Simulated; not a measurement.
Reactions of CH8B2InN (`CB[BH][InH][NH2]`).

Computed with an electronic-structure code on PBE0-D4/def2-TZVP structures; ΔE is electronic, products minus reactants. CBS: MP2 limit from def2 TZ/QZ plus the TZ coupled-cluster correction, frozen cores. This one scheme is used for every species, atoms too. Open shells (•) are unrestricted, without spin–orbit coupling. Spin–orbit coupling would lower the free atoms: a little for B, C; strongly for In. def2 core potentials past Kr. For Br, In outer-core shells are correlated without core-valence functions, so the limit isn't a true one: a few kJ/mol of doubt a bond, and 10 to 20 or more in all where bonds break to atoms. Scalar relativity is left out up to krypton. One conformer a species, not always the lowest.

Problem. Order these by ΔE at CCSD(T)/CBS, lowest first. (An estimate is asked.)
A. `CB[BH][InH][NH2]` + `CCl` → `[NH2][InH][Cl]` + `CBBC`
B. `CB[BH][InH][NH2]` + `COC(C)C` → `CC(C)[O][InH][NH2]` + `CBBC`
C. `CB[BH][InH][NH2]` + NH₃ → `[NH2][InH][NH2]` + `BBC`
D. `CB[BH][InH][NH2]` → 2 B• + C• + 8 H• + In• + N•
E. `CB[BH][InH][NH2]` + `C#CF` → `CBBF` + `C#[C][InH][NH2]`
F. `CB[BH][InH][NH2]` + `C#CC` → `C#[C][InH][NH2]` + `CBBC`
G. `CB[BH][InH][NH2]` + `CBr` → `CBBC` + `[NH2][InH][Br]`
H. `CB[BH][InH][NH2]` + `C#CC#C` → `C#CBBC` + `C#[C][InH][NH2]`

Solution. E (-2.95 eV), G (-1.94 eV), A (-1.84 eV), B (-1.07 eV), H (-0.71 eV), F (-0.37 eV), C (+0.10 eV), D (+43.83 eV).

Largest T1 diagnostic: 0.016, for `CB[BH][InH][NH2]`.

Wall-clock times of runs on species here (4 to 16 atoms): PBE0-D4/def2-TZVP relaxation (17 runs), 2.4 s to 2 min each on 2 to 4 threads, plus one NVIDIA H100 GPU for one of the runs; PBE0-D4/def2-TZVP vibrational analysis (17 runs), 7.5 s to 7.4 min each on 2 to 4 threads, plus one NVIDIA H100 GPU for one of the runs. They ran on various AMD EPYC, Arm Neoverse and Intel Xeon processors (where recorded). Some hosts and some GPUs were shared with other jobs. The program was a development build.
